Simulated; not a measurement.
The numbers below are computed, except where a source is named.
Species: Cm VI. Configuration: [Rn] 5f5.

Level of theory: scalar-relativistic Kohn-Sham, r2SCAN, spin-polarised, spherical densities, finite nucleus; open shells are filled with parallel spins first (spin-orbit coupling, left out, can overturn this in heavy ions); meta-GGA in the generalised Kohn-Sham scheme; Fermi nuclear charge, rms radius 5.8153 fm (a radial shooting solver on a logarithmic mesh with Libxc functionals).

Energy parts (eV):
total: -848949.60
kinetic: 1015989.74
electron-nucleus: -2159380.35
Hartree: 308266.71
exchange-correlation: -13825.70

Orbitals (lengths in bohr, moments of r in powers of bohr):
\begin{tabular}{lrrrr}
orbital & occ. & eigenvalue (eV) & <r^2> & <1/r> \\ \hline
1s up & 1 & -128902.9 & 0.0002317 & 132.6 \\
1s down & 1 & -128902.9 & 0.0002317 & 132.6 \\
2s up & 1 & -24593.24 & 0.003440 & 31.31 \\
2s down & 1 & -24593.25 & 0.003440 & 31.31 \\
2p up & 3 & -20132.82 & 0.003149 & 25.51 \\
2p down & 3 & -20132.82 & 0.003149 & 25.51 \\
3s up & 1 & -6359.001 & 0.02202 & 11.51 \\
3s down & 1 & -6358.010 & 0.02202 & 11.51 \\
3p up & 3 & -5129.301 & 0.02403 & 9.888 \\
3p down & 3 & -5128.258 & 0.02403 & 9.889 \\
3d up & 5 & -4126.681 & 0.02011 & 9.115 \\
3d down & 5 & -4125.888 & 0.02011 & 9.116 \\
4s up & 1 & -1716.838 & 0.1006 & 5.030 \\
4s down & 1 & -1716.384 & 0.1007 & 5.028 \\
4p up & 3 & -1314.402 & 0.1186 & 4.383 \\
4p down & 3 & -1314.117 & 0.1187 & 4.382 \\
4d up & 5 & -931.0164 & 0.1289 & 3.955 \\
4d down & 5 & -930.6521 & 0.1289 & 3.954 \\
4f up & 7 & -534.5200 & 0.1250 & 3.613 \\
4f down & 7 & -533.7080 & 0.1249 & 3.612 \\
5s up & 1 & -439.5730 & 0.4230 & 2.287 \\
5s down & 1 & -436.7527 & 0.4201 & 2.299 \\
5p up & 3 & -313.1586 & 0.5377 & 1.968 \\
5p down & 3 & -309.2541 & 0.5339 & 1.979 \\
5d up & 5 & -184.2028 & 0.7251 & 1.658 \\
5d down & 5 & -179.4932 & 0.7223 & 1.666 \\
5f up & 5 & -64.5578 & 1.408 & 1.186 \\
5f down & 0 & -59.9230 & 1.464 & 1.174 \\
6s up & 1 & -113.2458 & 1.884 & 1.022 \\
6s down & 1 & -109.6927 & 1.938 & 1.004 \\
6p up & 3 & -79.4684 & 2.662 & 0.8400 \\
6p down & 3 & -77.0768 & 2.746 & 0.8225 \\
\end{tabular}

The highest occupied level is 5f up at -64.558 eV. The density falls to 0.001 e/bohr^3 at r = 3.15 bohr. The electron density at the nucleus is 9.647e+06 e/bohr^3 (large components only).

The run behind this took 0.31 s of wall time on one thread (processor not recorded).
